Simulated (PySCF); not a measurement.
## Do core-level shifts follow atomic charges?

Species: C2H10Si4.
Geometry (PBE0-D3(BJ)/def2-SVP, Å), atoms numbered from 1 in this order:
```
atom  x, y, z in Å
C1     2.634    0.613   -1.421
C2     2.217    0.541   -0.279
Si3    1.496    0.358    1.399
Si4   -0.042   -1.412    1.273
Si5   -1.248   -1.086   -0.710
Si6   -1.979    1.141   -0.766
H7     3.011    0.686   -2.425
H8     2.585    0.122    2.393
H9     0.777    1.619    1.756
H10   -0.962   -1.366    2.454
H11    0.674   -2.727    1.274
H12   -2.418   -2.019   -0.785
H13   -0.349   -1.353   -1.876
H14   -2.797    1.429    0.454
H15   -0.794    2.052   -0.773
H16   -2.811    1.412   -1.979
```

Binding energies: delta-SCF UKS SCAN, pcX-2 on the ionised atom, pcseg-1 elsewhere, spin-free X2C (PySCF). Charges: PBE0/pcSseg-1 ground-state density, for the ionised atom.

```tsv
atom	environment	Si 1s (eV)	Mulliken (e)	IAO (e)	Hirshfeld (e)	ESP (e)
Si5	SiH2 silicon	1845.78	-0.004	+0.150	+0.143	+0.117
Si4	SiH2 silicon	1845.79	+0.017	+0.148	+0.147	+0.079
Si6	SiH3 silicon	1846.12	+0.192	+0.280	+0.208	+0.184
Si3	SiH2 silicon	1846.52	+0.361	+0.480	+0.259	+0.299
```

Problem. Give the correlation coefficient and slope of binding energy on charge for each scheme.

Solution. IAO: r = 1.00, slope 2.2 eV per e; Mulliken: r = 1.00, slope 2.0 eV per e; Hirshfeld: r = 0.99, slope 6.3 eV per e; ESP: r = 0.99, slope 3.6 eV per e. On 4 points no scheme stands out.

Problem. The point-charge model writes a binding energy as kq + V + constant, with V the potential of the other atoms' charges at the site. What does it give with the Mulliken charges?

Solution. V = Σ 14.40 eV Å × q/r over all other atoms: +0.26 eV at Si5, +0.47 eV at Si4, -1.54 eV at Si6, -2.67 eV at Si3. Fitting binding energy − V to q gives k = 10.7 eV per e and leaves an rms residual of 0.19 eV, against 0.03 eV for the fit on q alone. The model has no term for differences in relaxation between sites.

The structure is a single PBE0-D3(BJ)/def2-SVP conformer in the gas phase; no vibrational or solvent corrections.

Of two timed runs behind this (inputs of 16 atoms), the shorter took 23 s of wall time and the longer 2.4 min, on one thread (processor not recorded). For example: PBE0/pcSseg-1 NMR shielding, 23 s.
